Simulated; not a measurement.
Re4+, 71 electrons, occupied as [Kr] 4d10 4f14 5p6 5d3 6d2 (not the ground configuration). All-electron calculation, Dirac Kohn-Sham, LDA (Slater exchange, Perdew-Wang correlation), spin-unpolarised, spherical densities, point nucleus; open shells fill j = l - 1/2 first. Program: a radial shooting solver on a logarithmic mesh with Libxc functionals.

Radial electron density D(r) = 4 pi r^2 rho(r):

```
   r/bohr * D(r) (the largest magnitude, 135, reaches the edge; | marks zero)
 0.002278 |          *
 0.003112 |                *
 0.004217 |                      *
 0.005715 |                              *
 0.007808 |                                      *
  0.01058 |                                          *
  0.01434 |                                          *
  0.01959 |                                       *
  0.02655 |                                      *
  0.03628 |                                             *
  0.04916 |                                                      *
  0.06663 |                                                     *
  0.09102 |                                            *
   0.1234 |                                              *
   0.1672 |                                                  *
   0.2284 |                                 *
   0.3096 |                          *
   0.4195 |                               *
   0.5731 |                     *
   0.7768 |         *
    1.053 |     *
    1.438 |  *
    1.949 |*
    2.642 *
    3.609 *
    4.891 *
    6.628 *
    9.056 *
```

D(r) has 5 maxima, at r = 0.0123, 0.0554, 0.154, 0.410, 2.93 bohr, and minima at 0.0239, 0.100, 0.290, 2.71 bohr, inside which lie 2.02, 11.13, 30.03, 69.41 electrons.

The calculation behind this took 0.24 s on one thread (processor not recorded).
